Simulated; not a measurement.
Harmonic frequencies (cm⁻¹) at PBE0-D4/def2-TZVP from the program: 132, 166, 345, 546, 566, 596, 731, 806, 834, 957, 1013, 1419, 2272, 3125, 3212.

Which molecule is it?
A. `ClC1=CC=C1`
B. `[F][SnH]1[NH]P[O]1`
C. `FCC=[Se]`
D. `I[SiH]1CS1`

D.

Wall times of runs on species here: PBE0-D4/def2-TZVP vibrational analysis (4 runs), 1.8 to 4.6 min each. They ran on 2 to 4 threads of various Arm Neoverse processors (where recorded). Some shared hosts; development build.
